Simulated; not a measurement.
Species: C2H2O2, SMILES `O=C1CO1` (charge 0, multiplicity 1).

Question: Give a relaxed geometry from B3LYP-D3(BJ)/def2-TZVP run with an electronic-structure code.

Answer: The end point of this relaxation (the atoms follow the SMILES, hydrogens last).
Bonds (Å): O1–C2 1.184, C2–C3 1.446, C2–O4 1.329, C3–O4 1.526, C3–H5 1.083, C3–H6 1.083. Bond angles (°): O1–C2–C3 154.6, O1–C2–O4 138.9, C3–C2–O4 66.5, C2–C3–O4 53.0, C2–C3–H5 120.7, C2–C3–H6 120.7, O4–C3–H5 113.4, O4–C3–H6 113.4, H5–C3–H6 117.0, C2–O4–C3 60.4.
